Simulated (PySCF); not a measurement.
A table of computed properties in which two entries of one column were swapped by mistake.

| no. | species (SMILES) | level of the electronic properties | lowest singlet excitation | electronic spatial extent ⟨r²⟩ about the centre of nuclear charge | static isotropic polarisability | HOMO energy |
| --- | --- | --- | --- | --- | --- | --- |
| 1 | CS[SiH2]C1=CCC1 | B3LYP/def2-SVPD | 4.90 eV | 1396 bohr² | 48.9 au | -6.43 eV |
| 2 | FC(F)[SiH]1C[SiH2]C1 | B3LYP/def2-SVPD | 6.18 eV | 1206 bohr² | 88.6 au | -7.78 eV |
| 3 | CS(=O)(=O)C[C@H](F)C#N | PBE0/def2-SVPD | 7.04 eV | 1496 bohr² | 78.6 au | -9.04 eV |
| 4 | CN(C)C | wB97X-D/def2-SVPD | 6.16 eV | 320 bohr² | 105.9 au | -8.03 eV |

Geometries: GFN2-xTB; excitations by linear response (TDDFT) at the row's level. All species are isolated and taken at one optimised geometry, non-relativistic unless stated; the electronic structure was computed with PySCF and density fitting.

Dipoles, sizes and rotational constants follow the conformer. The torsions of the flexible species, by atom-mapped SMILES:
- `[CH3:1][S:2][SiH2:3][C:4]1=[CH:5][CH2:6][CH2:7]1`: C1–S2–Si3–C4 -62°, S2–Si3–C4–C5 -15°
- `[F:1][CH:2]([F:3])[SiH:4]1[CH2:5][SiH2:6][CH2:7]1`: F1–C2–Si4–C5 42°
- `[CH3:1][S:2](=[O:3])(=[O:4])[CH2:5][C@H:6]([F:7])[C:8]#[N:9]`: C1–S2–C5–C6 79°, S2–C5–C6–F7 -74°

Problem. Which two entries changed places?

Solution. The static isotropic polarisability of rows 4 and 1. The true values are 48.9 au for `CN(C)C` (13 atoms, 34 electrons) and 105.9 au for `CS[SiH2]C1=CCC1` (17 atoms, 70 electrons), the smallest and the largest in that column.

Problem. Restore the column in rising order.

Solution. row 4: 48.9 au, row 3: 78.6 au, row 2: 88.6 au, row 1: 105.9 au.

Problem. Give the restored column as polarisability volumes in Å³.

Solution. row 1: 15.69 Å³, row 2: 13.12 Å³, row 3: 11.65 Å³, row 4: 7.24 Å³.

Wall times: TDDFT wB97X-D/def2-SVPD (13 atoms), 6.7 s; TDDFT B3LYP/def2-SVPD (2 runs, 15 to 17 atoms), 44 to 95 s each; TDDFT PBE0/def2-SVPD (15 atoms), 2.1 min. They ran on one thread of Intel Xeon 6975P-C or Intel Xeon at 2.5 GHz (where recorded). The times give a sense of scale, and aren't a controlled comparison. Some hosts were shared with other jobs.
